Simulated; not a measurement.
Values are calculated unless marked as measured or tabulated.
All-electron atom: Al III in [Ne] 3s1 (the NIST ground configuration). Code: a radial shooting solver on a logarithmic mesh with Libxc functionals. Model: scalar-relativistic Kohn-Sham, PBE, spin-polarised, spherical densities, finite nucleus; open shells are filled with parallel spins first; Fermi nuclear charge, rms radius 3.061 fm.

Local quantities along the radius. ELF = 1/(1 + alpha^2) is the electron localisation function; alpha = (tau - tau_W)/tau_unif compares the Pauli kinetic energy density with that of the uniform gas (summed over spins). tau is taken from the large components.

```
   r/bohr * ELF (the largest magnitude, 1, reaches the edge; | marks zero)
 0.005521 |                                                      *
 0.006225 |                                                      *
 0.007019 |                                                      *
 0.007914 |                                                      *
 0.008923 |                                                      *
  0.01006 |                                                      *
  0.01134 |                                                      *
  0.01279 |                                                      *
  0.01431 |                                                      *
  0.01613 |                                                      *
  0.01819 |                                                      *
   0.0205 |                                                      *
  0.02312 |                                                      *
  0.02607 |                                                      *
  0.02939 |                                                      *
  0.03314 |                                                      *
  0.03736 |                                                      *
  0.04212 |                                                      *
   0.0475 |                                                      *
  0.05355 |                                                      *
  0.06038 |                                                      *
  0.06808 |                                                      *
  0.07676 |                                                     *
  0.08654 |                                                     *
  0.09758 |                                                    *
     0.11 |                                                 *
    0.124 |                                           *
   0.1399 |                                 *
   0.1577 |                      *
   0.1764 |              *
   0.1989 |          *
   0.2242 |          *
   0.2528 |             *
    0.285 |                    *
   0.3214 |                             *
   0.3624 |                                     *
   0.4086 |                                          *
   0.4606 |                                             *
   0.5194 |                                              *
   0.5856 |                                               *
   0.6603 |                                              *
   0.7444 |                                             *
   0.8394 |                                         *
   0.9464 |                                 *
    1.067 |                     *
    1.203 |          *
    1.356 |      *
    1.529 |       *
    1.724 |                  *
    1.944 |                                       *
    2.175 |                                                  *
    2.452 |                                                     *
    2.765 |                                                      *
    3.117 |                                                      *
    3.514 |                                                      *
    3.963 |                                                      *
    4.468 |                                                      *
    5.037 |                                                      *
     5.68 |                                                      *
    6.404 |                                                      *
```

On this mesh the ELF has minima near r = 0.22, 1.4 bohr, which separate the shells, and maxima near 0.59 (0.87).

Timing: the run behind this took 0.1 s of wall time on one thread (processor not recorded).
